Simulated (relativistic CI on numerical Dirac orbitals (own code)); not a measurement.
Energy levels of No XCVII

Computed by Dirac-Coulomb-Breit CI, KLI orbitals optimised for each configuration, QED by a radiative potential, unscaled Slater integrals (own radial code, finite nucleus).

CI space (outside the closed core 1s2): 2s²2p², 2s2p³, 2p⁴, 2s²2p3s, 2s²2p3p, 2s²2p3d, 2p³3s, 2p³3p, 2p³3d, 2s2p²3s, 2s2p²3p, 2s2p²3d, 2s²2p4s, 2s²2p4p, 2s²2p4d, 2s²2p4f. Levels of other configurations are missing.

| No. | Configuration | Term | J | E (10³ cm⁻¹) | % | Landé g | jj configuration (%) |
| --- | --- | --- | --- | --- | --- | --- | --- |
| 41 | 2s²2p3s | ³P° | 2 | 243196 | 99 | 1.435 | 2p3/2 3s (99) |
| 42 | 2s²2p3s | ¹P° | 1 | 243317 | 66 | 1.087 | 2p3/2 3s (99) |
| 43 | 2s²2p3p | ³D | 2 | 244660 | 48 | 1.105 | 2p3/2 3p1/2 (98) |
| 44 | 2s²2p3p | ³P | 1 | 244667 | 49 | 1.419 | 2p3/2 3p1/2 (97) |
| 45 | 2s2p²(3P)<4P>3s | ⁵P | 2 | 246040 | 83 | 1.681 | 2s 2p1/2 2p3/2 3s (99) |
| 46 | 2s2p²(1D)<2D>3s | ³D | 3 | 246355 | 66 | 1.368 | 2s 2p1/2 2p3/2 3s (100) |
| 47 | 2s2p²(3P)<4P>3s | ³P | 1 | 246439 | 62 | 1.504 | 2s 2p1/2 2p3/2 3s (99) |
| 48 | 2s2p²(1D)<2D>3s | ³D | 2 | 246745 | 38 | 1.157 | 2s 2p1/2 2p3/2 3s (100) |
| 49 | 2s2p²(3P)<4P>3p | ⁵P° | 1 | 247287 | 39 | 1.813 | 2s 2p1/2 2p3/2 3p1/2 (100) |
| 50 | 2s2p²(3P)<4P>3p | ⁵D° | 2 | 247370 | 44 | 1.277 | 2s 2p1/2 2p3/2 3p1/2 (100) |
| 51 | 2s2p²(1D)<2D>3s | ³D | 1 | 247506 | 50 | 0.756 | 2s 2p1/2 2p3/2 3s (100) |
| 52 | 2s2p²(3P)<2P>3s | ³P | 0 | 247528 | 100 |  | 2s 2p1/2 2p3/2 3s (100) |
| 53 | 2s2p²(3P)<4P>3p | ³D° | 3 | 247586 | 32 | 1.147 | 2s 2p1/2 2p3/2 3p1/2 (100) |
| 54 | 2s2p²(1D)<2D>3s | ¹D | 2 | 247662 | 41 | 1.155 | 2s 2p1/2 2p3/2 3s (99) |
| 55 | 2s2p²(3P)<2P>3s | ³P | 1 | 247678 | 76 | 1.519 | 2s 2p1/2 2p3/2 3s (100) |
| 56 | 2s2p²(1D)<2D>3p | ³P° | 2 | 248307 | 44 | 1.388 | 2s 2p1/2 2p3/2 3p1/2 (99) |
| 57 | 2s2p²(3P)<2P>3p | ³D° | 1 | 248641 | 58 | 0.862 | 2s 2p1/2 2p3/2 3p1/2 (100) |
| 58 | 2s2p²(1D)<2D>3p | ³F° | 2 | 248646 | 43 | 0.888 | 2s 2p1/2 2p3/2 3p1/2 (100) |
| 59 | 2s2p²(3P)<2P>3p | ³P° | 0 | 248648 | 50 |  | 2s 2p1/2 2p3/2 3p1/2 (100) |
| 60 | 2s2p²(3P)<2P>3p | ¹P° | 1 | 249450 | 28 | 1.102 | 2s 2p1/2 2p3/2 3p1/2 (99) |
| 61 | 2s²2p4s | ³P° | 0 | 251568 | 100 |  | 2p1/2 4s (100) |
| 62 | 2s²2p4s | ³P° | 1 | 251570 | 66 | 1.265 | 2p1/2 4s (100) |
| 63 | 2p³(2P°)3s | ³P° | 2 | 251723 | 49 | 1.439 | 2p3/2 3s (99) |
| 64 | 2p³(2P°)3s | ¹P° | 1 | 251853 | 32 | 1.092 | 2p3/2 3s (98) |
| 65 | 2s²2p4p | ³D | 1 | 252035 | 74 | 0.599 | 2p1/2 4p1/2 (100) |
| 66 | 2s²2p4p | ³P | 0 | 252307 | 67 |  | 2p1/2 4p1/2 (100) |
| 67 | 2p³(2P°)3p | ³D | 2 | 252859 | 25 | 1.106 | 2p3/2 3p1/2 (99) |
| 68 | 2p³(2P°)3p | ³P | 1 | 252872 | 33 | 1.424 | 2p3/2 3p1/2 (99) |
| 69 | 2s²2p4p | ³D | 2 | 258783 | 50 | 1.126 | 2p1/2 4p3/2 (100) |
| 70 | 2s²2p4p | ³P | 1 | 258790 | 50 | 1.506 | 2p1/2 4p3/2 (100) |
| 71 | 2s²2p4d | ³F° | 2 | 259068 | 75 | 0.725 | 2p1/2 4d3/2 (100) |
| 72 | 2s²2p4d | ³D° | 1 | 259159 | 50 | 0.838 | 2p1/2 4d3/2 (100) |
| 73 | 2s²2p3p | ³D | 3 | 260602 | 99 | 1.282 | 2p3/2 3p3/2 (99) |
| 74 | 2s²2p3p | ¹P | 1 | 260620 | 55 | 1.286 | 2p3/2 3p3/2 (99) |
| 75 | 2s²2p4d | ³F° | 3 | 260651 | 44 | 1.078 | 2p1/2 4d5/2 (99) |
| 76 | 2s²2p4d | ³P° | 2 | 260656 | 48 | 1.288 | 2p1/2 4d5/2 (100) |
| 77 | 2s²2p4f | ³G | 3 | 260790 | 73 | 0.793 | 2p1/2 4f5/2 (100) |
| 78 | 2s²2p4f | ³F | 2 | 260799 | 44 | 0.890 | 2p1/2 4f5/2 (99) |
| 79 | 2s²2p3p | ³P | 2 | 261007 | 65 | 1.277 | 2p3/2 3p3/2 (98) |
| 80 | 2s²2p3p | ¹S | 0 | 261368 | 66 |  | 2p3/2 3p3/2 (99) |
| 81 | 2s²2p4f | ³G | 4 | 261504 | 42 | 1.056 | 2p1/2 4f7/2 (100) |
| 82 | 2s²2p4f | ³D | 3 | 261507 | 54 | 1.199 | 2p1/2 4f7/2 (100) |
| 83 | 2s²2p3d | ³D° | 2 | 261652 | 52 | 1.009 | 2p3/2 3d3/2 (99) |
| 84 | 2s²2p3d | ³F° | 3 | 261742 | 53 | 1.022 | 2p3/2 3d3/2 (98) |
| 85 | 2s²2p3d | ³P° | 1 | 261800 | 54 | 1.023 | 2p3/2 3d3/2 (99) |
| 86 | 2s²2p3d | ³P° | 0 | 261906 | 99 |  | 2p3/2 3d3/2 (99) |
| 87 | 2s2p²(3P)<4P>3p | ⁵D° | 3 | 263471 | 49 | 1.454 | 2s 2p1/2 2p3/2 3p3/2 (100) |
| 88 | 2s2p²3p | ³P° | 1 | 263611 | 28 | 1.546 | 2s 2p1/2 2p3/2 3p3/2 (100) |
| 89 | 2s2p²(1D)<2D>3p | ³F° | 4 | 263769 | 65 | 1.270 | 2s 2p1/2 2p3/2 3p3/2 (99) |
| 90 | 2s2p²(3P)<4P>3p | ³D° | 2 | 263791 | 46 | 1.331 | 2s 2p1/2 2p3/2 3p3/2 (100) |
| 91 | 2s2p²(3P)<4P>3p | ³P° | 0 | 264002 | 77 |  | 2s 2p1/2 2p3/2 3p3/2 (100) |
| 92 | 2s2p²(1D)<2D>3p | ³P° | 2 | 264008 | 48 | 1.381 | 2s 2p1/2 2p3/2 3p3/2 (100) |
| 93 | 2s2p²(1D)<2D>3p | ³D° | 3 | 264146 | 56 | 1.233 | 2s 2p1/2 2p3/2 3p3/2 (100) |
| 94 | 2s2p²(1D)<2D>3p | ¹P° | 1 | 264200 | 43 | 1.030 | 2s 2p1/2 2p3/2 3p3/2 (100) |
| 95 | 2s2p²(3P)<4P>3d | ⁵F | 2 | 264448 | 43 | 1.120 | 2s 2p1/2 2p3/2 3d3/2 (100) |
| 96 | 2s2p²(3P)<4P>3d | ⁵D | 1 | 264518 | 45 | 1.124 | 2s 2p1/2 2p3/2 3d3/2 (100) |
| 97 | 2s2p²(3P)<4P>3d | ⁵F | 3 | 264530 | 44 | 1.105 | 2s 2p1/2 2p3/2 3d3/2 (100) |
| 98 | 2s2p²(3P)<4P>3d | ⁵D | 0 | 264581 | 81 |  | 2s 2p1/2 2p3/2 3d3/2 (100) |
| 99 | 2s2p²(1D)<2D>3d | ³G | 4 | 264793 | 33 | 1.076 | 2s 2p1/2 2p3/2 3d3/2 (100) |
| 100 | 2s2p²(3P)<4P>3d | ³D | 3 | 264873 | 34 | 1.186 | 2s 2p1/2 2p3/2 3d3/2 (100) |
| 101 | 2s2p²(3P)<2P>3p | ³D° | 3 | 264920 | 46 | 1.134 | 2s 2p1/2 2p3/2 3p3/2 (98) |
| 102 | 2s2p²(3P)<2P>3p | ³D° | 2 | 264945 | 37 | 1.331 | 2s 2p1/2 2p3/2 3p3/2 (99) |
| 103 | 2s2p²(1D)<2D>3d | ³D | 2 | 264963 | 36 | 1.249 | 2s 2p1/2 2p3/2 3d3/2 (100) |
| 104 | 2s2p²(1D)<2D>3d | ³P | 1 | 265095 | 34 | 1.634 | 2s 2p1/2 2p3/2 3d3/2 (100) |
| 105 | 2s2p²(3P)<2P>3p | ¹D° | 2 | 265126 | 34 | 1.081 | 2s 2p1/2 2p3/2 3p3/2 (78) |
| 106 | 2s²2p3d | ³F° | 4 | 265127 | 98 | 1.205 | 2p3/2 3d5/2 (98) |
| 107 | 2s2p²(1D)<2D>3p | ³P° | 0 | 265158 | 79 |  | 2s 2p1/2 2p3/2 3p3/2 (100) |
| 108 | 2s2p²(3P)<2P>3p | ³P° | 1 | 265206 | 32 | 1.356 | 2s 2p1/2 2p3/2 3p3/2 (98) |
| 109 | 2s2p²(1D)<2D>3p | ³P° | 1 | 265260 | 45 | 1.144 | 2s 2p1/2 2p3/2 3p3/2 (96) |
| 110 | 2s²2p3d | ¹D° | 2 | 265319 | 34 | 1.168 | 2p3/2 3d5/2 (77) |

Energies count from the lowest computed level; ° marks odd parity. Percentages are summed over parent terms; the parents shown are those of the largest component, closed shells are left out there, and <> holds an intermediate term. Filled j subshells are mostly left out of the jj labels.

The mean weight of the leading LS term, summed over parents, in these 70 levels is 54 %, and that of the leading jj configuration (from the same eigenvectors) 99 %, so jj coupling describes them better and the LS labels are nominal.

At this charge energies of transitions that change n are usually good to better than 1 %, and those within a shell (Δn = 0) to a few per cent.

LS names give the leading component of a level, which can be under half, so a name can repeat, a term be missing and a line seem to break the LS rules.

The calculation behind this took 1.4 s of wall time on one thread (processor not recorded).
